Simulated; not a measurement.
Values are calculated unless marked as measured or tabulated.
Species: Br V. Configuration: [Ar] 3d9 4s2 4p1 4d1 (not the ground configuration).

Code: a radial shooting solver on a logarithmic mesh with Libxc functionals. Model: scalar-relativistic Kohn-Sham, BP86, spin-polarised, spherical densities, finite nucleus; open shells are filled with parallel spins first; Fermi nuclear charge, rms radius 4.1629 fm.

Energy parts (hartree):
total: -2599.34775
kinetic: 2655.89089
electron-nucleus: -6188.54553
Hartree: 1023.64877
exchange-correlation: -90.34189

Orbitals (lengths in bohr, moments of r in powers of bohr; r(max) is where P^2 peaks; r(90%) holds 90 % of the orbital's charge):
orbital  occ.  eigenvalue (hartree)  r(90%)   r(max)     <r^2>      <r>
1s up       1             -492.3554  0.0764  0.02791  0.002460  0.04274
1s down     1             -492.3513  0.0764  0.02791  0.002460  0.04274
2s up       1             -66.53466   0.293   0.1592   0.04235   0.1895
2s down     1             -66.48991   0.293   0.1592   0.04232   0.1894
2p up       3             -59.01528   0.270   0.1274   0.03349   0.1654
2p down     3             -58.97966   0.270   0.1274   0.03346   0.1654
3s up       1             -11.40429   0.811   0.4818    0.3424   0.5459
3s down     1             -11.33800   0.812   0.4820    0.3429   0.5464
3p up       3              -9.02210   0.846   0.4779    0.3611   0.5559
3p down     3              -8.95532   0.847   0.4783    0.3617   0.5564
3d up       5              -5.08899   0.924   0.4242    0.3934   0.5669
3d down     4              -5.01703   0.925   0.4250    0.3941   0.5676
4s up       1              -2.73274    2.10    1.309     2.370    1.451
4s down     1              -2.63973    2.10    1.302     2.364    1.447
4p up       1              -2.14760    2.35    1.439     2.934    1.610
4p down     0              -2.05209    2.36    1.433     2.952    1.613
4d up       1              -1.31091    3.04    1.807     4.808    2.051
4d down     0              -1.22308    3.14    1.825     5.066    2.101

The highest occupied level is 4d up at -35.672 eV. The configuration is held as typed, so some empty levels lie below it. The electron density at the nucleus is 4.506e+04 e/bohr^3 (large components only). Spin moment in Bohr magnetons: 3.

The run behind this took 0.16 s (wall time) on one thread (processor not recorded).
